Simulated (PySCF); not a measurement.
# Vertical excitation energies

Compound: Cu(C2H4)F, C2H4CuF (singlet state).
Geometry (PBE0-D3(BJ)/def2-SVP, Å), atoms numbered from 1 in this order:
```
atom  x, y, z in Å
Cu1   -0.0048   -0.0006   -1.2588
C2    -0.3885    0.5661    0.6376
C3     0.3919   -0.5658    0.6376
H4     0.0561    1.5618    0.7431
H5    -1.4758    0.5064    0.7562
H6    -0.0510   -1.5609    0.7537
H7     1.4806   -0.5047    0.7413
F8    -0.0085   -0.0022   -3.0107
```

Method used: TDDFT PBE0/def2-SVPD, vertical, gas phase, core orbitals frozen in the response (PySCF).

```tsv
state	E (eV)	E (hartree)	f	symmetry	main configurations (H = HOMO, L = LUMO)
S1	3.77	0.1384	0.014	B1 or B2	H→L (98%)
S2	4.04	0.1483	0.0000	–	H-1→L (94%)
S3	4.73	0.1737	0.0017	–	H-4→L (99%)
S4	4.73	0.1739	0.0001	–	H-3→L (97%)
S5	5.17	0.1898	0.120	A1	H-2→L (86%), H→L+1 (9%)
S6	6.23	0.2289	0.0028	B1 or B2	H-1→L+1 (87%)
S7	6.27	0.2306	0.0000	–	H-6→L (92%)
S8	6.36	0.2338	0.0013	–	H→L+1 (63%), H-7→L (23%)
S9	6.50	0.2388	0.0059	B1 or B2	H-2→L+1 (90%)
S10	6.83	0.2508	0.033	B1 or B2	H-5→L (80%), H-8→L (11%)
S11	6.94	0.2549	0.074	B1 or B2	H→L+2 (96%)
S12	7.02	0.2580	0.0003	–	H-7→L (59%), H→L+1 (15%), H-1→L+2 (14%)
S13	7.15	0.2627	0.0000	–	H-4→L+1 (89%)
S14	7.15	0.2628	0.0002	–	H-3→L+1 (64%), H-1→L+2 (25%)
S15	7.22	0.2655	0.0000	–	H-2→L+2 (96%)
```

Triplets, Tamm–Dancoff:

| state | E (eV) | λ (nm) | main configurations (H = HOMO, L = LUMO) |
| --- | --- | --- | --- |
| T1 | 3.41 | 364.1 | H→L (96%) |
| T2 | 3.72 | 333.2 | H-2→L (87%), H-7→L (12%) |
| T3 | 3.80 | 326.3 | H-1→L (91%) |
| T4 | 4.35 | 285.0 | H-3→L (98%) |

The lowest singlet comes at 329 nm (363 kJ/mol) in the ultraviolet; it is weak; its leading configuration is HOMO→LUMO (98%). The most intense listed level is S5 at 5.17 eV (240 nm, f = 0.120), 1.40 eV above S1. S3/S4 and S13/S14 lie within about 0.01 eV of each other in each set. For S1 the Löwdin share of copper is 66% in HOMO and 22% in LUMO; for S5 the Löwdin share of copper is 36% in HOMO-2 and 22% in LUMO. The listed states span 3.46 eV, and the widest gap between neighbours is 1.06 eV (S5 to S6). Weighted by f, the mean energy of these states is 5.87 eV. Orbital energies (eV): HOMO-3 -8.97, HOMO-2 -8.10, HOMO-1 -7.93, HOMO -7.75, LUMO -1.97, LUMO+1 -0.12, LUMO+2 0.52. No computed singlet lies in the visible range (380 to 750 nm); the lowest, at 329 nm, stands 0.50 eV above its violet end (3.26 eV). Symmetry labels in C2v follow from the direction of the transition dipole and are given only for states with f of 0.002 or more; B1 and B2 swap with the choice of axes. The window holds the lowest 15 singlets.

Time: 16 s wall. Hardware: one thread of an Arm Neoverse V2, no GPU, on a shared host.
